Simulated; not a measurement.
Gas-phase electronic energies from the program, PBE0-D4/def2-TZVP geometries. CBS: MP2 limit from def2 TZ/QZ plus the TZ coupled-cluster correction, frozen cores. This one scheme is used for every species. Functionals use def2-TZVPP. B3LYP here is the variant with VWN-RPA as its local correlation; programs differ in this. For Ge outer-core shells are correlated without core-valence functions, which leaves a few kJ/mol of doubt a bond. Scalar relativity is left out up to krypton. One conformer a species, not always the lowest.

Reaction (cleavage of the Si–B bond): `CB[SiH](O)Cl` + `[SH][GeH2][Cl]` → `O[SiH](Cl)[S][GeH2][Cl]` + `BC`

| level | ΔE (kJ/mol) | difference from CCSD(T)/CBS |
| --- | --- | --- |
| r2SCAN-D4 | -89.8 | 3.8 |
| PBE0-D4 | -87.7 | 5.9 |
| B3LYP-D4 | -90.0 | 3.6 |
| ωB97X-V | -89.0 | 4.6 |
| ωB97M-V | -94.4 | -0.8 |
| B2PLYP | -87.3 | 6.3 |
| B3LYP | -77.7 | 15.9 |
| HF/def2-TZVPP | -87.5 | 6.1 |
| SCS-MP2/def2-TZVPP | -96.2 | -2.6 |
| CCSD/def2-TZVPP | -86.9 | 6.7 |
| CCSD(T)/def2-TZVPP | -89.1 | 4.5 |
| HF/def2-QZVPP | -87.6 | 6.0 |
| MP2/def2-QZVPP | -104.7 | -11.1 |
| HF/CBS(def2) | -87.6 | 6.0 |
| MP2/CBS(def2) | -106.6 | -13.0 |
| CCSD/CBS(def2) | -91.5 | 2.1 |
| CCSD(T)/CBS | -93.6 | 0 |

Largest T1 diagnostic among the species: 0.011.

The D4 term adds −12.3 kJ/mol with B3LYP and −6.5 kJ/mol with PBE0; it sums over pairs of atoms, weighted by their polarisabilities, and B3LYP, whose exchange is more repulsive, gets the larger term. From PBE to PBE0 (25 % exact exchange), in def2-TZVPP and without D4, ΔE moves by −6.2 kJ/mol.

CCSD(T)/CBS has its own doubt, a few kJ/mol and more with outer-core shells, so smaller differences from it don't rank the levels.

Wall times of runs on species here (6 to 11 atoms): PBE0-D4/def2-TZVPP single point (4 runs), 1.3 to 5 s each on 2 to 4 threads, plus one NVIDIA H100 GPU for one of the runs; PBE0-D4/def2-TZVP vibrational analysis (2 runs), 38 to 61 s each on 2 threads. They ran on AMD EPYC 7R13 or Arm Neoverse V1 (where recorded). Some hosts and some GPUs were shared, so the times are rough. The program was a development build.
